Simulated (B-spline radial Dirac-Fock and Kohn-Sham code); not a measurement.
# X-ray form factors of californium in several charge states

These are calculated numbers from a B-spline atomic structure program; the model is Dirac-Fock densities.

Configurations: Cf⁴⁰⁺ [Kr] 4d10 4f12; Cf⁴³⁺ [Kr] 4d10 4f9; Cf⁴⁴⁺ [Kr] 4d10 4f8. The first column is f₀ of Cf⁴⁰⁺, the others are differences from it.

```
s (Å⁻¹)   Cf⁴⁰⁺  Δ Cf⁴³⁺  Δ Cf⁴⁴⁺
      0  58.000   -3.000   -4.000
    0.1  57.742   -2.970   -3.960
    0.2  56.977   -2.881   -3.844
    0.3  55.734   -2.738   -3.656
    0.4  54.060   -2.549   -3.408
    0.5  52.015   -2.324   -3.111
    0.7  47.100   -1.807   -2.430
    0.9  41.601   -1.278   -1.729
    1.1  36.093   -0.806   -1.101
    1.4  28.747   -0.289   -0.407
```
